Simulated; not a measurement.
Calculated with an electronic-structure code (gas phase, PBE0-D4/def2-TZVP geometries, no zero-point term in ΔE). CCSD(T)/CBS adds triple-zeta CCSD(T) − MP2 to the extrapolated MP2 energy (def2 sets, frozen cores). This one scheme is used for every species. DFT in def2-TZVPP. For Ge outer-core shells are correlated without core-valence functions, which leaves a few kJ/mol of doubt a bond. Scalar relativity is left out up to krypton. Each species was taken in one conformer, which may not be the lowest.

`C[SiH](C)[GeH3]` + `O[Si]O` → `CO[Si]O` + `C[SiH2][GeH3]`  (substitution at a C–Si bond)

`C[SiH](C)[GeH3]`:

Cartesian coordinates in Å:
```
C -0.136 0.347 1.837
Si -0.083 -0.539 0.185
C 1.680 -0.711 -0.432
Ge -1.391 0.647 -1.415
H -1.161 0.431 2.206
H 0.449 -0.196 2.584
H 0.276 1.355 1.751
H -0.682 -1.898 0.338
H 2.287 -1.266 0.288
H 1.714 -1.243 -1.385
H 2.139 0.270 -0.576
H -1.382 -0.049 -2.790
H -0.848 2.076 -1.622
H -2.861 0.777 -0.970
```

`O[Si]O`:

Z-matrix (Å, degrees):
```
O
Si 1 1.642
H 1 0.964 2 117.5
O 2 1.663 1 99.4 3 0.0
H 4 0.960 2 116.1 1 180.0
```

`CO[Si]O`:

Z-matrix (Å, degrees):
```
C
O 1 1.411
H 1 1.092 2 109.5
H 1 1.097 2 112.0 3 -120.5
H 1 1.092 2 109.5 3 119.0
Si 2 1.657 1 123.9 3 120.6
O 6 1.644 2 99.6 1 -180.0
H 7 0.963 6 117.2 2 0.0
```

`C[SiH2][GeH3]`:

Cartesian coordinates in Å:
```
C -0.907 0.865 1.224
Si -0.354 -0.714 0.376
Ge 1.121 -0.251 -1.433
H -1.584 0.640 2.051
H -1.431 1.518 0.523
H -0.050 1.411 1.623
H -1.533 -1.458 -0.149
H 0.346 -1.603 1.345
H 2.376 0.494 -0.941
H 0.435 0.640 -2.485
H 1.582 -1.542 -2.133
```

(1) Is it downhill or uphill in electronic energy at CCSD(T)/CBS, and by how much? (Estimate.)

(2) What do these levels give: PBE-D4, r2SCAN-D4, SCS-MP2/def2-TZVPP, CCSD/def2-TZVPP, CCSD(T)/def2-TZVPP, MP2/CBS(def2)? (Estimate.)

Largest T1 diagnostic among the species: 0.015.

Answers

(1) Computed: Uphill: ΔE = +23.7 kcal/mol.

(2) Computed: PBE-D4 22.5, r2SCAN-D4 23.2, SCS-MP2/def2-TZVPP 22.5, CCSD/def2-TZVPP 22.5, CCSD(T)/def2-TZVPP 22.7, MP2/CBS(def2) 25.5 kcal/mol.

In def2-TZVPP, CCSD(T) changes the Hartree–Fock value by +3.6 kcal/mol (the triples alone add +0.2 kcal/mol) and MP2 changes it by +5.4 kcal/mol. The D4 term adds +0.9 kcal/mol with B3LYP and +0.5 kcal/mol with PBE0; it sums over pairs of atoms, weighted by their polarisabilities, and B3LYP, whose exchange is more repulsive, gets the larger term.

B3LYP here is the variant with VWN-RPA as its local correlation; programs differ in this.

Wall-clock times of runs on species here (5 to 14 atoms): PBE-D4/def2-TZVPP single point (4 runs), 0.65 to 3.4 s each on 2 to 4 threads, plus one NVIDIA H100 GPU for one of the runs; r2SCAN-D4/def2-TZVPP single point (4 runs), 1.2 to 3.9 s each on 2 to 4 threads, plus one NVIDIA H100 GPU for one of the runs; PBE0-D4/def2-TZVP relaxation (4 runs), 5.5 to 23 s each on 2 to 4 threads, plus one NVIDIA H100 GPU for one of the runs; PBE0-D4/def2-TZVP vibrational analysis (3 runs), 16 to 85 s each on 2 to 4 threads. They ran on AMD EPYC 7R13 or Arm Neoverse V2 (where recorded). Some hosts and some GPUs were shared, and the program was a development build.
